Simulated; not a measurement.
The numbers below are computed, except where a source is named.
Species: the tellurium ion Te27+. Configuration: [Ar] 3d6.75 4d0.25 (fractional occupations, a model configuration). Level of theory: Dirac Kohn-Sham, B86b exchange with PBE correlation, spin-unpolarised, spherical densities, finite nucleus; open shells fill j = l - 1/2 first; Fermi nuclear charge, rms radius 4.7423 fm (a radial shooting solver on a logarithmic mesh with Libxc functionals).

Radial electron density D(r) = 4 pi r^2 rho(r):

```
   r/bohr * D(r) (the largest magnitude, 84.7, reaches the edge; | marks zero)
 0.003256 |       *
 0.003672 |         *
  0.00414 |           *
 0.004668 |             *
 0.005263 |               *
 0.005981 |                  *
 0.006744 |                     *
 0.007604 |                         *
 0.008573 |                            *
 0.009666 |                               *
   0.0109 |                                  *
  0.01239 |                                      *
  0.01397 |                                        *
  0.01575 |                                          *
  0.01775 |                                           *
  0.02002 |                                           *
  0.02275 |                                           *
  0.02565 |                                         *
  0.02892 |                                        *
  0.03261 |                                      *
  0.03677 |                                     *
  0.04146 |                                      *
  0.04712 |                                       *
  0.05312 |                                          *
   0.0599 |                                              *
  0.06753 |                                                  *
  0.07614 |                                                     *
  0.08585 |                                                      *
  0.09758 |                                                    *
     0.11 |                                                *
    0.124 |                                          *
   0.1399 |                                     *
   0.1577 |                                 *
   0.1792 |                                *
   0.2021 |                                  *
   0.2278 |                                    *
   0.2569 |                                     *
   0.2896 |                                   *
   0.3266 |                              *
   0.3712 |                      *
   0.4185 |              *
   0.4718 |        *
    0.532 |   *
   0.5998 | *
   0.6763 |*
   0.7686 *
   0.8667 *
   0.9771 *
    1.102 *
    1.242 *
    1.401 *
    1.592 *
```

D(r) has 3 maxima, at r = 0.0195, 0.0845, 0.253 bohr, and minima at 0.0386, 0.174 bohr, inside which lie 2.04, 11.24 electrons.

Run time: the calculation behind this took 0.14 s of wall time on one thread of Arm Neoverse N1. The host was shared, so the time is rough.
